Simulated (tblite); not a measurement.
[C18H38N]+ (ionic-liquid cation), SMILES CCCCCCCCCCCC[N+]1(C)CCCCC1 at step 0 of a GFN2-xTB optimisation (tblite, gas phase), coordinates in Å:

```
  1 C     7.813   -2.199   -1.165
  2 C     7.884   -0.756   -0.681
  3 C     6.547   -0.202   -0.205
  4 C     5.511   -0.078   -1.339
  5 C     4.245    0.673   -0.917
  6 C     3.426   -0.048    0.152
  7 C     2.122    0.695    0.445
  8 C     1.310   -0.026    1.524
  9 C     0.044    0.726    1.939
 10 C    -1.000    0.839    0.821
 11 C    -2.286    1.505    1.322
 12 C    -3.340    1.681    0.223
 13 N    -4.472    0.612    0.218
 14 C    -5.298    0.747    1.491
 15 C    -5.351    0.937   -1.019
 16 C    -6.410   -0.133   -1.268
 17 C    -5.800   -1.521   -1.385
 18 C    -4.948   -1.854   -0.172
 19 C    -3.877   -0.793    0.078
 20 H     8.814   -2.569   -1.392
 21 H     7.370   -2.845   -0.398
 22 H     7.206   -2.277   -2.074
 23 H     8.596   -0.710    0.171
 24 H     8.295   -0.130   -1.470
 25 H     6.716    0.796    0.228
 26 H     6.145   -0.834    0.601
 27 H     5.966    0.449   -2.180
 28 H     5.232   -1.079   -1.693
 29 H     3.623    0.809   -1.815
 30 H     4.516    1.678   -0.566
 31 H     4.017   -0.124    1.078
 32 H     3.204   -1.068   -0.176
 33 H     2.345    1.714    0.778
 34 H     1.542    0.769   -0.473
 35 H     1.037   -1.030    1.168
 36 H     1.931   -0.164    2.412
 37 H    -0.407    0.200    2.786
 38 H     0.314    1.731    2.293
 39 H    -0.590    1.431   -0.007
 40 H    -1.214   -0.154    0.425
 41 H    -2.014    2.505    1.689
 42 H    -2.661    0.960    2.197
 43 H    -2.869    1.675   -0.774
 44 H    -3.842    2.647    0.350
 45 H    -4.696    0.447    2.351
 46 H    -6.178    0.102    1.430
 47 H    -5.612    1.791    1.591
 48 H    -4.677    1.003   -1.881
 49 H    -5.806    1.913   -0.850
 50 H    -7.166   -0.120   -0.483
 51 H    -6.936    0.098   -2.202
 52 H    -6.589   -2.267   -1.495
 53 H    -5.185   -1.581   -2.292
 54 H    -4.466   -2.823   -0.327
 55 H    -5.585   -1.964    0.714
 56 H    -3.331   -1.019    0.997
 57 H    -3.168   -0.771   -0.767
```

Question: What are the forces on the atoms (eV/Å)?

Answer: 
```
  1 C    -0.18   -0.19   -0.10
  2 C     0.42   -0.14    0.59
  3 C    -0.34    0.21   -0.01
  4 C     0.08   -0.17    0.28
  5 C     0.05    0.12   -0.29
  6 C     0.18    0.10    0.20
  7 C     0.06   -0.11    0.26
  8 C    -0.10   -0.09   -0.15
  9 C    -0.10    0.16    0.11
 10 C     0.14    0.06   -0.10
 11 C     0.23    0.17    0.02
 12 C    -0.86   -0.72    0.14
 13 N     0.05    0.43   -0.24
 14 C     0.58   -0.15   -1.08
 15 C     0.67   -0.55    0.86
 16 C    -0.18    0.14   -0.12
 17 C     0.16   -0.16   -0.36
 18 C    -0.04   -0.01    0.35
 19 C    -0.35    0.79   -0.15
 20 H    -0.13    0.03    0.03
 21 H     0.12    0.16   -0.17
 22 H     0.16    0.00    0.22
 23 H    -0.31   -0.02   -0.38
 24 H    -0.04    0.09   -0.10
 25 H    -0.05   -0.18   -0.13
 26 H     0.13    0.07   -0.27
 27 H     0.02    0.02    0.05
 28 H     0.03    0.15    0.10
 29 H     0.05   -0.04    0.19
 30 H    -0.03   -0.21    0.02
 31 H    -0.18    0.06   -0.24
 32 H    -0.01    0.07   -0.03
 33 H     0.02   -0.12   -0.01
 34 H    -0.04   -0.03   -0.09
 35 H     0.04    0.20    0.03
 36 H     0.01    0.06   -0.05
 37 H     0.00    0.01   -0.03
 38 H    -0.04   -0.21   -0.15
 39 H    -0.06   -0.04    0.20
 40 H     0.06   -0.06    0.07
 41 H    -0.09   -0.20   -0.09
 42 H    -0.02    0.08   -0.27
 43 H    -0.13   -0.12    0.42
 44 H     0.00   -0.19   -0.05
 45 H    -0.13    0.11   -0.17
 46 H     0.23    0.17    0.00
 47 H     0.08   -0.29    0.03
 48 H    -0.10   -0.07    0.17
 49 H     0.01   -0.05    0.02
 50 H     0.01    0.01    0.07
 51 H     0.16    0.11    0.16
 52 H     0.02    0.09    0.04
 53 H    -0.05    0.07    0.13
 54 H     0.08    0.18    0.04
 55 H     0.08    0.04   -0.12
 56 H    -0.05    0.07   -0.12
 57 H    -0.32    0.08    0.29
```

The GFN2-xTB geometry optimisation behind this (57 atoms in its input) took 0.73 s on one thread of Intel Xeon 6975P-C, with a peak memory of 0.19 GiB. The host was shared, so the time is rough.
